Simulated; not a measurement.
Calculated with an electronic-structure code (gas phase, PBE0-D4/def2-TZVP geometries, no zero-point term in ΔE). CCSD(T)/CBS is the MP2 limit (def2-TZVPP, def2-QZVPP) plus CCSD(T) − MP2 in def2-TZVPP, frozen cores. Functionals use def2-TZVPP. Elements past krypton have def2 core potentials. For Te outer-core shells are correlated without core-valence functions, which leaves a few kJ/mol of doubt a bond. Each species was taken in one conformer, which may not be the lowest.

Reaction (substitution at a C–C bond): `CC(O)CN` + H₂Te → `NC[TeH]` + `CCO`

`CC(O)CN`:

Cartesian coordinates in Å:
```
C 1.463 -1.084 0.008
C 0.027 -0.628 0.097
O -0.411 -0.759 1.429
C -0.152 0.815 -0.352
N -1.523 1.227 -0.080
H 1.828 -1.025 -1.020
H 1.554 -2.117 0.347
H 2.096 -0.460 0.643
H -0.591 -1.267 -0.560
H -1.176 -0.168 1.494
H 0.514 1.443 0.247
H 0.148 0.918 -1.405
H -1.616 2.233 -0.063
H -2.159 0.873 -0.783
```

H₂Te:

```xyz
3

Te   -0.087   -0.692   -0.344
H    -0.539    0.858   -0.711
H     0.627   -0.167    1.055
```

`NC[TeH]`:

```xyz
8

N    -0.838    0.082    0.981
C    -0.172   -0.247   -0.251
Te    0.915    1.509   -0.908
H    -0.182    0.174    1.746
H    -1.529   -0.616    1.226
H    -0.913   -0.474   -1.015
H     0.560   -1.060   -0.212
H     2.160    0.632   -1.567
```

`CCO`:

```xyz
9

C     0.774   -0.428    0.227
C    -0.659   -0.083   -0.114
O    -0.947    1.291    0.048
H     0.946   -1.504    0.138
H     1.011   -0.122    1.248
H     1.472    0.075   -0.450
H    -1.344   -0.606    0.558
H    -0.896   -0.413   -1.135
H    -0.356    1.791   -0.520
```

```csv
level,ΔE (kJ/mol)
PBE0-D4,32.7
CAM-B3LYP-D4,36.7
BLYP,18.9
PBE0,31.3
CCSD/def2-SVP,56.3
CCSD(T)/def2-SVP,56.9
SCS-MP2/def2-TZVPP,29.5
HF/CBS(def2),30.9
```

Problem. What does CCSD(T)/CBS give? (An estimate is asked.)

Solution. The program gave: +29.7 kJ/mol. The listed levels differ from it by 3.0, 7.0, -10.8, 1.6, 26.6, 27.2, -0.2, 1.2 kJ/mol.

Largest T1 diagnostic among the species: 0.010.

Leaving LDA and LC-ωPBE aside and taking each functional with its dispersion term where it has one, the values, not all of them listed here, spread over 15.8 kJ/mol, from BLYP-D4 to B97M-V. LDA lies +22.6 kJ/mol from PBE without D4. From BLYP to BHLYP (50 % exact exchange), in def2-TZVPP and without D4, ΔE moves by +13.3 kJ/mol.

CCSD(T)/CBS has its own doubt, a few kJ/mol and more with outer-core shells, so smaller differences from it don't rank the levels.

Wall times of runs on species here (3 to 14 atoms): BLYP-D4/def2-TZVPP single point (4 runs), 0.25 to 1.9 s each; LC-wPBE/def2-TZVPP single point (2 runs), 1.4 to 2.5 s each; B3LYP-D4/def2-TZVPP single point (4 runs), 0.35 to 3.6 s each; B97M-V/def2-TZVPP single point (4 runs), 0.9 to 9.5 s each; MP2/def2-QZVPP single point (3 runs), 14 to 16 s each; PBE0-D4/def2-TZVP vibrational analysis (4 runs), 1.5 to 93 s each. They ran on 2 to 4 threads of AMD EPYC 9R45 or Arm Neoverse V1 (where recorded). Some hosts were shared with other jobs. The program was a development build.
